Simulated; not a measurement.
# Worked example: GaH2Br + C4H10S → GaH2(SH) + C4H9Br

Species: GaH2Br `[GaH2][Br]`, singlet; C4H10S (1-butanethiol) `CCCCS`, singlet; GaH2(SH), singlet; C4H9Br (1-bromobutane) `CCCCBr`, singlet. The partners trade Br for SH: Ga–Br and C–SH bonds give way to Ga–SH and C–Br.

Shapes, held fixed at every level: PBE0-D4/def2-TZVP. Flexible molecules stand in one conformer, not always the lowest. Programs: an electronic-structure code. The zero-point and thermal change to 298 K, harmonic and unscaled (PBE0-D4/def2-TZVP), is -0.7 kJ/mol.

At CCSD(T)/def2-TZVPP; 1 Eh = 2625.50 kJ/mol:

| species | energy (Eh) |
| --- | --- |
| GaH2Br | -4497.410693 |
| C4H10S | -555.887817 |
| GaH2(SH) | -2323.019402 |
| C4H9Br | -2730.266627 |

Work out ΔH(298 K) of the reaction at this level.


1. Products less reactants: (-2323.019402) + (-2730.266627) − [(-4497.410693) + (-555.887817)] = 0.012481 Eh = +32.8 kJ/mol.
2. With the thermal change: +32.8 + (-0.7) = +32.1 kJ/mol.

Other levels give +29.5 (PBE-D4/def2-TZVPP) to +47.8 kJ/mol (HF/def2-SVP). No measured value is set beside it here. Relativity is left out for Br, Ga. Outer-core shells of Br, Ga are correlated, in sets that cover them unevenly.

Run times: 28 timed runs behind this (inputs of 4 to 15 atoms) took 0.85 s to 18 min of wall time each (median 4.6 s), on 2 to 4 threads of AMD EPYC 7R13 or Arm Neoverse V1 (where recorded), plus one NVIDIA H100 GPU for 7 of the runs. Some hosts and some GPUs were shared, so the times are rough. The program was a development build.
